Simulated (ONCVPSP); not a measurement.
## How hard is this americium ONCV potential?

- Element: Am
- Generator: ONCVPSP 4.0.1
- Type: optimised norm-conserving Vanderbilt (ONCV)
- Functional: PBEsol
- Relativity: scalar-relativistic
- Frozen core: [Xe] 4f14 5d10
- Valence charge: 17
- Reference configuration: 5f7 6s2 6p6 7s2
- Partial waves: 6s+7s: rc 2.35 bohr, ncon 5, nbas 9, qcut 4.8 1/bohr, 2 projectors; 6p: rc 1.60 bohr, ncon 4, nbas 8, qcut 5.6 1/bohr, 2 projectors, debl 2.7 Ha; d scattering state at 0.46 Ha: rc 2.55 bohr, ncon 4, nbas 7, qcut 4.1 1/bohr, 3 projectors, debl 2.1 Ha; 5f: rc 1.40 bohr, ncon 5, nbas 10, qcut 12.6 1/bohr, 2 projectors, debl 0.5 Ha
- Local potential: polynomial inside 1.05 bohr (lpopt 5, dvloc0 3 Ha)
- Core correction: Teter function fitted to the true core (icmod 2), fcfact 0.7

In the d channel the program set the typed energies aside and used 0.050, 2.150, 4.250 Ha.

Question: For each optimised wave give the share of its norm inside rc, the residual kinetic energy above qcut (Ha) and the cutoffs (Ha) for errors of 10, 1, 0.1 and 0.01 mHa per electron.

Answer:

```
         wave  norm inside rc  residual KE  10 mHa  1 mHa  0.1 mHa  0.01 mHa
           6s           0.971      1.5e-04     7.1    9.6     14.3      39.9
           7s           0.080      8.3e-05     4.9    8.8     11.6      28.4
           6p           0.439      8.2e-04    11.5   15.5     42.7      74.5
p projector 2           0.079      1.2e-03    11.3   16.8     91.6     109.2
d projector 1           0.052      1.1e-06     2.3    4.0      5.4       6.7
d projector 2           0.176      1.5e-04     5.2    6.1     14.7      31.7
d projector 3           0.187      6.3e-03     7.7   11.2     23.1      35.1
           5f           0.633      2.6e-06    49.3   59.6     67.7      74.6
f projector 2           0.040      1.4e-07    35.6   48.9     59.6      67.9
```

The occupied waves need 60 Ha and 68 Ha for 1 and 0.1 mHa. Note: ghosts flagged at negative energy: s at -215.1 eV, p at -13.6 eV; GHOST(+) flagged for d at 164.6 eV. A true bound ghost makes a file unfit for plane-wave use. 1 of 4 tests not solved or not reliable.

The ONCVPSP run behind this took 7.1 s on one thread (processor not recorded).
